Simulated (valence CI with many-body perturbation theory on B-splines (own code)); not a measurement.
Values are calculated unless marked as measured or tabulated.
# Energy levels of Es86+

Level of theory: relativistic CI+MBPT: three valence electrons over a frozen Dirac-Fock core [Ne], radial functions for each j: 11 s, 11 p, 10 d, 8 f, 5 g, 2 h, with the one-electron correlation potential Σ1 (screened to all orders), the two-electron term Σ2, the three-electron term Σ3, Breit, model QED; selected single and double excitations, second order for the rest, scaled by the run's own slope (own B-spline code, finite nucleus).

No measured spectrum was set against this ion. As an estimate, large intervals hold to a few tenths of a per cent, small ones and those within an open d or f shell to about a per cent.

Levels 91 to 135 of 154, with energies above the lowest level, (3s^2 3p1/2) J=1/2. "Leading %" is the weight of the configuration and term that name the level; weights of strongly mixed levels are sums over their largest components and can fall short, so below about 35 % the name and the second component can differ from the true leading terms, or belong to a minority configuration. In the jj column 3d3/2^4 stands for four electrons in 3d with j = 3/2.

```
No.  Configuration  Term     J  E (eV)  Leading %                 Leading jj      g
 91         3p2 3d    2F   5/2  5494.2         29       3p3/2^2 3d3/2 (99 %)  1.128
 92         3p2 3d    2F   7/2  5495.6         41      3p3/2^2 3d3/2 (100 %)  1.080
 93         3p2 3d    4P   1/2  5496.0         52      3p3/2^2 3d3/2 (100 %)  1.767
 94         3p2 3d    2D   3/2  5526.4         71       3p3/2^2 3d3/2 (99 %)  0.820
 95         3p2 3d    2F   7/2  5777.6         50      3p3/2^2 3d5/2 (100 %)  1.228
 96         3p2 3d    4F   9/2  5778.0         65      3p3/2^2 3d5/2 (100 %)  1.232
 97         3p 3d2   4F°   3/2  5786.4         29      3p3/2 3d3/2^2 (100 %)  0.885
 98         3p 3d2   4F°   5/2  5796.6         32       3p3/2 3d3/2^2 (99 %)  0.965
 99         3p 3d2   2G°   7/2  5796.7         35       3p3/2 3d3/2^2 (99 %)  1.010
100         3p2 3d    2P   1/2  5796.7         63      3p3/2^2 3d5/2 (100 %)  1.071
101         3p 3d2   4D°   1/2  5798.1         70      3p3/2 3d3/2^2 (100 %)  0.226
102         3p2 3d    2D   5/2  5823.0         73      3p3/2^2 3d5/2 (100 %)  1.187
103         3p2 3d    2P   3/2  5835.1         46       3p3/2^2 3d5/2 (99 %)  1.191
104         3p 3d2   2P°   3/2  5837.2         39       3p3/2 3d3/2^2 (99 %)  1.313
105         3p2 3d    2D   5/2  5840.4         52       3p3/2^2 3d5/2 (99 %)  1.187
106         3p 3d2   4G°   9/2  6073.4         60  3p3/2 3d3/2 3d5/2 (100 %)  1.151
107         3p 3d2   4F°   7/2  6082.0         33  3p3/2 3d3/2 3d5/2 (100 %)  1.189
108         3p 3d2   2H°  11/2  6098.1         73   3p3/2 3d3/2 3d5/2 (99 %)  1.114
109         3p 3d2   4P°   5/2  6100.7         45  3p3/2 3d3/2 3d5/2 (100 %)  1.324
110         3p 3d2   4D°   3/2  6101.4         45  3p3/2 3d3/2 3d5/2 (100 %)  1.070
111         3p 3d2   4D°   5/2  6101.9         49  3p3/2 3d3/2 3d5/2 (100 %)  1.140
112         3p 3d2   2S°   1/2  6102.0         41  3p3/2 3d3/2 3d5/2 (100 %)  1.584
113         3p 3d2   2G°   7/2  6109.1         42  3p3/2 3d3/2 3d5/2 (100 %)  1.077
114            3d3    2D   3/2  6115.2         43            3d3/2^3 (100 %)  0.749
115         3p 3d2   2G°   7/2  6126.2         39   3p3/2 3d3/2 3d5/2 (99 %)  1.102
116         3p 3d2   2D°   5/2  6127.8         48   3p3/2 3d3/2 3d5/2 (99 %)  1.163
117         3p 3d2   2G°   9/2  6133.2         70  3p3/2 3d3/2 3d5/2 (100 %)  1.063
118         3p 3d2   2P°   3/2  6134.0         34   3p3/2 3d3/2 3d5/2 (99 %)  1.301
119         3p 3d2   2D°   3/2  6147.7         55   3p3/2 3d3/2 3d5/2 (99 %)  1.054
120         3p 3d2   2F°   5/2  6154.8         71  3p3/2 3d3/2 3d5/2 (100 %)  0.930
121         3p 3d2   2P°   1/2  6161.2         74   3p3/2 3d3/2 3d5/2 (99 %)  0.664
122         3p 3d2   4G°  11/2  6383.5         73       3p3/2 3d5/2^2 (99 %)  1.199
123         3s2 4s    2S   1/2  6389.2         99             3s^2 4s (99 %)  1.982
124         3p 3d2   2D°   5/2  6401.6         51      3p3/2 3d5/2^2 (100 %)  1.200
125         3p 3d2   2F°   7/2  6404.2         50      3p3/2 3d5/2^2 (100 %)  1.215
126         3p 3d2   4F°   9/2  6408.7         54      3p3/2 3d5/2^2 (100 %)  1.197
127            3d3    4F   5/2  6412.0         77      3d3/2^2 3d5/2 (100 %)  1.046
128            3d3    4P   3/2  6421.6         38      3d3/2^2 3d5/2 (100 %)  1.131
129            3d3    2H   9/2  6422.9         51      3d3/2^2 3d5/2 (100 %)  1.003
130            3d3    2G   7/2  6426.2         51      3d3/2^2 3d5/2 (100 %)  1.011
131            3d3    4P   1/2  6430.3         55      3d3/2^2 3d5/2 (100 %)  1.743
132         3p 3d2   2P°   1/2  6431.1         64      3p3/2 3d5/2^2 (100 %)  0.981
133         3p 3d2   2F°   7/2  6451.4         51       3p3/2 3d5/2^2 (99 %)  1.168
134         3p 3d2   2D°   5/2  6456.8         60      3p3/2 3d5/2^2 (100 %)  1.145
135         3p 3d2   2P°   3/2  6457.3         66      3p3/2 3d5/2^2 (100 %)  1.263
```

Where two levels of one J and parity lie close, their mixing, g and order are uncertain.

The calculation behind this took 28 s (wall time) on one thread of AMD EPYC 9R45 (Zen 5). The host was shared, so the time is rough.
